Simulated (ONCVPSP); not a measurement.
**Plane-wave convergence, ONCV potential for aluminium**

* Element: aluminium (Al)
* Generator: ONCVPSP 4.0.1
* Type: optimised norm-conserving Vanderbilt (ONCV)
* Functional: PBE
* Relativity: scalar-relativistic
* Frozen core: [Ne]
* Valence charge: 3
* Reference configuration: 3s2 3p1
* Partial waves: 3s: rc 1.60 bohr, ncon 4, nbas 9, qcut 3.4 1/bohr, 2 projectors, debl 3.8 Ha; 3p: rc 2.00 bohr, ncon 5, nbas 8, qcut 3.7 1/bohr, 2 projectors, debl 4 Ha
* Local potential: polynomial inside 1.50 bohr (lpopt 5, dvloc0 1 Ha)
* Core correction: Teter function, parameters optimised by the program

Question: For each optimised wave give the share of its norm inside rc, the residual kinetic energy above qcut (Ha) and the cutoffs (Ha) for errors of 10, 1, 0.1 and 0.01 mHa per electron.

Answer:

```tsv
wave	norm inside rc	residual KE	10 mHa	1 mHa	0.1 mHa	0.01 mHa
3s	0.155	6.5e-04	3.3	5.4	13.8	78.8
s projector 2	0.114	1.4e-01	15.9	105.1	125.2	166.6
3p	0.153	1.9e-04	1.3	2.1	21.1	45.0
p projector 2	0.118	1.8e-02	9.2	51.9	63.7	70.5
```

The occupied waves need 5.4 Ha and 21 Ha for 1 and 0.1 mHa. The cutoffs count occupied waves only; projector 2 of the s channel, the hardest unoccupied one, needs 105 Ha at the loose tolerance. Note: no bound ghost flagged; GHOST(+) flagged for s at 131.2 eV.

The ONCVPSP run behind this needed 3 s (wall time) on one thread (processor not recorded).
